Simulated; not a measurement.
Consider the ligand exchange at the Si–O bond: `BO[SiH2][GeH3]` + CH₃OH → `CO[SiH2][GeH3]` + `BO`.

Program: an electronic-structure code. Geometries: PBE0-D4/def2-TZVP. ΔE: electronic, gas phase. CBS: MP2 limit from def2 TZ/QZ plus the TZ coupled-cluster correction, frozen cores. This one scheme is used for every species. Functionals use def2-TZVPP. B3LYP here is the variant with VWN-RPA as its local correlation; programs differ in this. For Ge outer-core shells are correlated without core-valence functions, which leaves a few kJ/mol of doubt a bond. Scalar relativity is left out up to krypton. Each species was taken in one conformer, which may not be the lowest.

`BO[SiH2][GeH3]`:

Cartesian coordinates in Å:
```
B -0.924 1.672 0.939
O 0.363 1.523 0.579
Si 1.189 0.276 -0.152
Ge -0.212 -1.589 -0.643
H -1.251 2.700 1.461
H -1.716 0.786 0.736
H 1.788 0.820 -1.398
H 2.283 -0.123 0.770
H -1.345 -1.208 -1.609
H -0.828 -2.187 0.632
H 0.654 -2.670 -1.315
```

CH₃OH:

Z-matrix (Å, degrees):
```
C
O 1 1.409
H 1 1.097 2 112.4
H 1 1.090 2 107.0 3 -118.5
H 1 1.097 2 112.4 3 123.0
H 2 0.959 1 108.5 3 -61.6
```

`CO[SiH2][GeH3]`:

```xyz
12

C    -1.383    1.419    0.266
O    -1.160    0.533   -0.807
Si    0.317   -0.112   -1.138
Ge    1.134   -1.481    0.640
H    -2.426    1.737    0.234
H    -1.197    0.936    1.232
H    -0.745    2.308    0.193
H     0.143   -0.917   -2.372
H     1.314    0.971   -1.388
H     1.324   -0.675    1.939
H     2.503   -2.072    0.256
H     0.177   -2.646    0.944
```

`BO`:

Z-matrix (Å, degrees):
```
B
O 1 1.348
H 1 1.196 2 116.8
H 1 1.202 2 120.7 3 -180.0
H 2 0.961 1 113.5 3 180.0
```

(1) Is it downhill or uphill in electronic energy at CCSD(T)/CBS, and by how much? (An estimate is asked.)

(2) What do these levels give: PBE-D4, B3LYP, HF/def2-QZVPP, SCS-MP2/def2-QZVPP, HF/CBS(def2), CCSD/CBS(def2)? (An estimate is asked.)

Largest T1 diagnostic among the species: 0.014.

Results:

(1) The calculation gave: Downhill: ΔE = -5.3 kJ/mol.

(2) The program gave: PBE-D4 -9.5, B3LYP -7.0, HF/def2-QZVPP -1.6, SCS-MP2/def2-QZVPP -5.4, HF/CBS(def2) -1.5, CCSD/CBS(def2) -4.3 kJ/mol.

In def2-TZVPP, CCSD(T) changes the Hartree–Fock value by −4.4 kJ/mol (the triples alone add −0.9 kJ/mol) and MP2 changes it by −5.3 kJ/mol.

Wall times of runs on species here (5 to 12 atoms): PBE-D4/def2-TZVPP single point (4 runs), 0.75 to 2.8 s each on 2 to 4 threads; PBE0-D4/def2-TZVPP single point (4 runs), 0.65 to 3.7 s each on 2 to 4 threads; PBE0-D4/def2-TZVP relaxation (4 runs), 3.9 to 44 s each on 2 to 4 threads; PBE0-D4/def2-TZVP vibrational analysis (3 runs), 13 s to 2.8 min each on 2 to 4 threads; CCSD(T)/def2-QZVPP single point (2 runs), 37 to 87 s each on 2 threads; CCSD(T)/def2-TZVPP single point (4 runs), 2.5 s to 3.8 min each on 2 to 4 threads. The processor was Arm Neoverse V1 (where recorded). Some hosts were shared with other jobs. The program was a development build.
